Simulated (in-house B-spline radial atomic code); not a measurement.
# Ionising U VIII (U7+) with different functionals

Computed with an all-electron radial atomic-structure program (B-spline basis): scalar-relativistic (spin-free X2C) Hamiltonian, Fermi nucleus of rms radius 5.8571 fm, spin-polarised at highest spin, spherical fractional occupations for the functionals, and exact exchange of hybrids averaged over the configuration. The ionisation energy is the difference of two self-consistent energies, [Xe] 4f14 5d10 6s2 6p5 → [Xe] 4f14 5d10 6s2 6p4, without Breit or QED terms; ε is the level of the shell that loses the electron (its least bound occupied spin orbital). There is no spin-orbit coupling in this Hamiltonian.

```json
{"method": "PBE0", "rung": "global hybrid", "ΔSCF (eV)": "105.91", "-ε(6p) (eV)": "101.07"}
{"method": "B3LYP", "rung": "global hybrid", "ΔSCF (eV)": "105.99", "-ε(6p) (eV)": "100.73"}
{"method": "TPSSh", "rung": "global hybrid", "ΔSCF (eV)": "105.84", "-ε(6p) (eV)": "100.01"}
{"method": "BHandHLYP", "rung": "global hybrid", "ΔSCF (eV)": "105.78", "-ε(6p) (eV)": "102.64"}
{"method": "r2SCAN0", "rung": "global hybrid", "ΔSCF (eV)": "105.90", "-ε(6p) (eV)": "101.22"}
{"method": "B97-1", "rung": "global hybrid", "ΔSCF (eV)": "105.86", "-ε(6p) (eV)": "100.72"}
{"method": "HSE06", "rung": "range-separated hybrid", "ΔSCF (eV)": "105.86", "-ε(6p) (eV)": "100.58"}
{"method": "wB97X", "rung": "range-separated hybrid", "ΔSCF (eV)": "105.74", "-ε(6p) (eV)": "103.48"}
{"method": "CAM-B3LYP", "rung": "range-separated hybrid", "ΔSCF (eV)": "105.99", "-ε(6p) (eV)": "102.60"}
{"method": "LC-wPBE", "rung": "range-separated hybrid", "ΔSCF (eV)": "105.93", "-ε(6p) (eV)": "104.12"}
```

Problem. Among the functionals, which spreads more, the ΔSCF values or the orbital energies?

Solution. The orbital energies: ΔSCF values span about 0.25 eV and the orbital energies 4.11 eV; here energy differences depend much less on the functional than eigenvalues do.

Problem. How do they compare with the NIST value?

Solution. NIST lists 101 eV ± 2.1 (tabulated theory, ground level to ground level). Errors run from +4.74 to +4.99 eV. The correlated functionals all miss on the same side by more than they spread, so the cause is common to them (spin-orbit coupling, Breit-QED terms, multiplet and fine-structure energies, or a listed next ion that isn't the cheapest removal here) and closeness doesn't rank the functionals.

Timing: 10 timed runs behind this needed 1.1 to 5.8 s of wall time each (median 1.4 s), on one thread (processor not recorded).
